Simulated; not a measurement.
Species: neutral livermorium. Configuration: [Rn] 5f14 6d9.75 7s2 7p4 7d0.25 (fractional occupations, a model configuration).

All-electron calculation, Dirac Kohn-Sham, exchange-only PBE, spin-unpolarised, spherical densities, point nucleus; open shells are shared between the two j in proportion to 2j + 1. Program: a radial shooting solver on a logarithmic mesh with Libxc functionals.

Energy parts (hartree):
| part | energy |
|---|---|
| total | -52507.6143 |
| kinetic | 81601.3368 |
| electron-nucleus | -151705.6128 |
| Hartree | 18351.6114 |
| exchange | -754.9497 |

Orbitals (lengths in bohr, moments of r in powers of bohr; <r^-3> diverges for s and p1/2; r(90%) holds 90 % of the orbital's charge):
| orbital | occ. | eigenvalue (hartree) | r(90%) | <r^-3> | small-component weight |
|---|---|---|---|---|---|
| 1s1/2 | 2 | -7849.193 | 0.0174 | - | 2.31e-01 |
| 2s1/2 | 2 | -1625.960 | 0.0604 | - | 5.75e-02 |
| 2p1/2 | 2 | -1574.355 | 0.0507 | - | 5.76e-02 |
| 2p3/2 | 4 | -1080.047 | 0.0699 | 85050 | 4.19e-02 |
| 3s1/2 | 2 | -439.0858 | 0.148 | - | 2.02e-02 |
| 3p1/2 | 2 | -416.7921 | 0.141 | - | 2.01e-02 |
| 3p3/2 | 4 | -296.3216 | 0.176 | 23540 | 1.54e-02 |
| 3d3/2 | 4 | -266.5902 | 0.155 | 4275 | 1.53e-02 |
| 3d5/2 | 6 | -247.2627 | 0.164 | 2749 | 1.44e-02 |
| 4s1/2 | 2 | -127.9517 | 0.306 | - | 7.92e-03 |
| 4p1/2 | 2 | -117.5176 | 0.305 | - | 7.80e-03 |
| 4p3/2 | 4 | -82.77132 | 0.368 | 7020 | 5.99e-03 |
| 4d3/2 | 4 | -68.18765 | 0.364 | 1256 | 5.75e-03 |
| 4d5/2 | 6 | -62.88440 | 0.380 | 776.2 | 5.40e-03 |
| 4f5/2 | 6 | -43.80067 | 0.360 | 213.7 | 5.04e-03 |
| 4f7/2 | 8 | -42.22208 | 0.367 | 191.9 | 4.90e-03 |
| 5s1/2 | 2 | -34.67792 | 0.591 | - | 3.07e-03 |
| 5p1/2 | 2 | -30.05319 | 0.605 | - | 2.93e-03 |
| 5p3/2 | 4 | -19.84005 | 0.728 | 2058 | 2.19e-03 |
| 5d3/2 | 4 | -13.59161 | 0.776 | 337.1 | 1.95e-03 |
| 5d5/2 | 6 | -12.20463 | 0.812 | 203.8 | 1.81e-03 |
| 5f5/2 | 6 | -4.74587 | 0.948 | 43.71 | 1.38e-03 |
| 5f7/2 | 8 | -4.43305 | 0.970 | 38.63 | 1.33e-03 |
| 6s1/2 | 2 | -7.09322 | 1.18 | - | 9.74e-04 |
| 6p1/2 | 2 | -5.36912 | 1.26 | - | 8.67e-04 |
| 6p3/2 | 4 | -3.03432 | 1.57 | 442.5 | 5.73e-04 |
| 6d3/2 | 3.9 | -1.10785 | 1.99 | 51.81 | 3.79e-04 |
| 6d5/2 | 5.85 | -0.90211 | 2.13 | 29.54 | 3.33e-04 |
| 7s1/2 | 2 | -0.82402 | 2.78 | - | 1.90e-04 |
| 7p1/2 | 1.33333 | -0.41623 | 3.40 | - | 1.30e-04 |
| 7p3/2 | 2.66667 | -0.16938 | 5.04 | 37.29 | 5.86e-05 |
| 7d3/2 | 0.1 | -0.00605 | 31.8 | 0.06221 | 1.13e-06 |
| 7d5/2 | 0.15 | -0.00582 | 33.0 | 0.03187 | 9.37e-07 |

The highest occupied level is 7d5/2 at -0.158 eV. Summed over all electrons, <r^2> = 212.3 bohr^2, which gives a Langevin (diamagnetic) susceptibility term of -168 x 10^-6 cm^3/mol. The density falls to 0.001 e/bohr^3 at r = 4.91 bohr.

Time and hardware: the calculation behind this needed 0.39 s of wall time on one thread (processor not recorded).
